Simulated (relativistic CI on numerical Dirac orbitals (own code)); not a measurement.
## One change at a time: Ra XIV

Base calculation: Dirac-Coulomb-Breit CI, orbitals from a KLI potential per configuration, QED by a radiative potential, unscaled Slater integrals.

Configuration list (outside the closed core [Kr] 4d10 4f14): 5s²5p⁶5d⁷, 5s²5p⁶5d⁶5f, 5s²5p⁵5d⁸, 5s²5p⁶5d⁶6s, 5s²5p⁴5d⁹, 5s²5p⁶5d⁶6p, 5s²5p⁶5d⁵6s², 5s²5p⁶5d⁶5g, 5s5p⁶5d⁸, 5s²5p⁶5d⁵6s6p, 5s²5p⁶5d⁶6d, 5s²5p⁶5d⁵6p², 5s²5p⁶5d⁶7s, 5s²5p⁵5d⁷6s, 5p⁶5d⁹, 5s²5p⁶5d⁶7p. Levels of other configurations are missing.

Variants: (1) configuration mixing switched off; (2) QED terms removed. Shifts of the energy above 5s²5p⁶5d⁷ ⁴F9/2, in cm⁻¹, for the lowest level and the first level of each name with at least 55 % of one term (blank where a level changes its place among those of its configuration and J or its character, or is not in the variant):

```
             Level    Base   Δ(1)   Δ(2)
   5s²5p⁶5d⁷ ⁴F9/2       0      0      0
   5s²5p⁶5d⁷ ⁴F7/2   44542   -172   -118
   5s²5p⁶5d⁷ ⁴P5/2   60082  +1569   -122
   5s²5p⁶5d⁷ ⁴P1/2   63762  +3102   -112
  5s²5p⁶5d⁷ ²H11/2   72690   -623   -114
   5s²5p⁶5d⁷ ²G7/2   77537  +1566   -123
   5s²5p⁶5d⁷ ²F5/2   86761  +3534   -106
   5s²5p⁶5d⁷ ²D3/2  112524  +5455   -148
   5s²5p⁶5d⁷ ²P1/2  114935  +3180   -231
   5s²5p⁶5d⁷ ²H9/2  118657   -171   -232
   5s²5p⁶5d⁷ ²F7/2  124116  +2205   -220
 5s²5p⁶5d⁶6s ⁶D9/2  497142  -1669  -1471
 5s²5p⁶5d⁶6s ⁶D7/2  536765  -1525  -1570
5s²5p⁶5d⁶6s ⁴H13/2  560404  -1475  -1568
 5s²5p⁶5d⁶6s ⁴F3/2  573171  -1267  -1565
 5s²5p⁶5d⁶6s ⁴P1/2  590176   -992  -1572
 5s²5p⁶5d⁶6s ²F5/2  604108   -805  -1560
5s²5p⁶5d⁶6s ²I13/2  619973  -1339  -1680
5s²5p⁶5d⁶6s ²I11/2  624932  -1087  -1676
```

At this charge energies of transitions that change n are usually good to better than 1 %, and those within a shell (Δn = 0) to a few per cent. Terms inside the open d or f shell come out 10 to 20 % too wide with unscaled integrals. Levels and lines within the n = 5 or 6 shells can be off by up to 10 % or somewhat more, and those that change n by about 2 %, since core polarisation is missing.

Ionisation energy from the two ground configurations alone: base 274.735 eV. The NIST ASD value (theoretical) is 274 eV.

LS names give the leading component of a level, which can be under half, so a name can repeat, a term be missing and a line seem to break the LS rules.

Timing: 3 timed runs behind this took 2.4 to 2.7 s of wall time each, on one thread (processor not recorded).
